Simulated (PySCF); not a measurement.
## Substituent chemical shifts

Parent skeleton `[CH3:1][CH2:2][C:3](=[O:4])[O:5][CH3:6]`; one hydrogen on atom 1 is replaced by X. Hydrogens on one atom are averaged.

- PBE0/pcSseg-1 with gauge-including orbitals
- GFN2-xTB structure
- run in PySCF 2.14.0 with density-fitted response routines
- single conformer, rapidly exchanging positions averaged, non-relativistic Hamiltonian, no solvent

Chemical shifts δ = σref − σ; ¹³C and ¹H vs TMS; ¹⁷O vs H2O, all at this level.

Parent (X = H): C1 10.6, C2 30.3, C3 181.2, O4 438.6, O5 187.1, C6 53.6, H(C1) 1.12, H(C2) 2.34, H(C6) 3.85 ppm. Effects are Δδ = δ(X) − δ(H), positive for deshielding.

(1) Give Δδ (ppm) for X = OCOCH3, SO3-, COCF3, SO3H, Cl.

(2) Which position responds most, and to which substituents?

## Answers

(1) 
```csv
X,SMILES,C1,C2,C3,O4,O5,C6,H(C1),H(C2),H(C6)
OCOCH3,COC(=O)CCOC(C)=O,+52.9,+4.3,-3.0,-0.7,+2.7,+0.1,+3.33,+0.50,+0.02
SO3-,COC(=O)CCS(=O)(=O)[O-],+44.3,+8.1,-11.1,-103.3,-20.1,-1.9,+1.36,-0.10,-0.15
COCF3,COC(=O)CCC(=O)C(F)(F)F,+23.8,+0.2,-1.9,-0.3,+0.2,+0.9,+1.85,+0.39,+0.06
SO3H,COC(=O)CCS(=O)(=O)O,+45.5,+2.7,-0.3,-28.0,+9.6,+0.2,+2.20,+0.52,+0.22
Cl,COC(=O)CCCl,+34.4,+10.8,-2.8,+0.2,+2.1,+0.4,+2.59,+0.37,+0.03
```

(2) O4: from -103.3 ppm with SO3- to +0.2 ppm with Cl.

Unscaled 17O shifts of doubly bonded oxygen tend to come out too high, by tens of ppm or more. Experimental scales use liquid or dissolved standards, which lie at an offset from isolated H2O (liquid H2O: subtract about 36 ppm).

Run times: 6 timed runs behind this (PBE0/pcSseg-1 NMR shielding; inputs of 14 to 20 atoms) took 8.8 to 61 s of wall time each (median 41 s), on one thread of Arm Neoverse V1 or Arm Neoverse V2 (where recorded). Some hosts were shared with other jobs.
